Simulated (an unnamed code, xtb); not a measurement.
**Isomers of C6H5S2+ in order of energy**

5 gas-phase structures of C6H5S2+, from a drawn sample of its isomers (lower ones may exist). Each was relaxed with GFN2-xTB; where two conformers were screened, the lower at r2SCAN-D4/def2-SVP is listed:

A. `C#CCc1cs[cH+]s1`, a singlet
B. `C#Cc1cs[c+](C)s1`, a singlet
C. `C#C[c+]1scc(C)s1`, a singlet
D. `CC#Cc1cs[cH+]s1`, a singlet
E. `C1=CC1[c+]1sccs1`, a singlet

Q: Which do you expect lowest at r2SCAN-D4/def2-SVP, and how would the others follow?

A: Calculated order at r2SCAN-D4/def2-SVP: D (0.000), C (0.105), B (0.170), E (0.604), A (0.668) eV.

Energies above the lowest of each column, in eV; the last columns are at B3LYP-D3(BJ)/def2-SVP geometries (a dash: not run or not comparable):

| structure | GFN2-xTB | HF/STO-3G | r2SCAN-D4/def2-SVP | B3LYP-D3(BJ)/def2-SVP | CCSD(T)/def2-SVP + ΔMP2/def2-TZVPP |
| --- | --- | --- | --- | --- | --- |
| D | 0.000 | 0.119 | 0.000 | 0.000 | 0.000 |
| C | 0.125 | 0.000 | 0.105 | 0.081 | 0.088 |
| B | 0.196 | 0.117 | 0.170 | 0.135 | 0.092 |
| E | 0.886 | 1.006 | 0.604 | 0.682 | – |
| A | 0.573 | 0.572 | 0.668 | 0.507 | 0.303 |

CCSD(T)/def2-SVP + ΔMP2/def2-TZVPP puts D lowest of those it was run on; HF/STO-3G picks C. Flexible structures stand in one conformer each, not always the lowest. Frequencies (GFN2-xTB) were run for A, B, C, D alone. ΔMP2 is the change of the MP2 energy from the smaller to the larger basis.

Over these structures GFN2-xTB departs from r2SCAN-D4/def2-SVP by 0.094 eV on average once a common shift is removed. The r2SCAN-D4/def2-SVP energy: about 2 s on a shared host (unnamed code).

Hardware used for the timed runs behind this: 4 threads of Arm Neoverse V2. The machines were shared, and the unnamed code was a development build.
